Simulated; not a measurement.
Q: These are the eigenvalues of the occupied orbitals of an atom or ion with whole-number occupations (eV). Calculated with a radial shooting solver on a logarithmic mesh with Libxc functionals: scalar-relativistic Kohn-Sham, PBE, spin-unpolarised, spherical densities, point nucleus.

1s: -107160.4
2s: -19811.42
2p: -16633.58
3s: -4966.984
3p: -4077.481
3d: -3268.563
4s: -1260.821
4p: -970.0246
4d: -664.6801
4f: -336.1885
5s: -297.9802
5p: -210.2498
5d: -115.0676
6s: -74.2203
6p: -52.4993

Which element is it, and in what charge state? The configuration may be excited.

A: Z = 89, actinium, charge +4: Ac4+ in [Hg] 6p5. The list shows which subshells hold electrons but not how many an open one holds; the 1s level, -3938.1 hartree, gives Z - s = 88.7 by -(Z - s)^2/2, which with screening and relativity narrows Z to a few neighbours, and the depths of the outer levels then fix element, charge and occupations together.

The run behind this needed 0.18 s of wall time on one thread (processor not recorded).
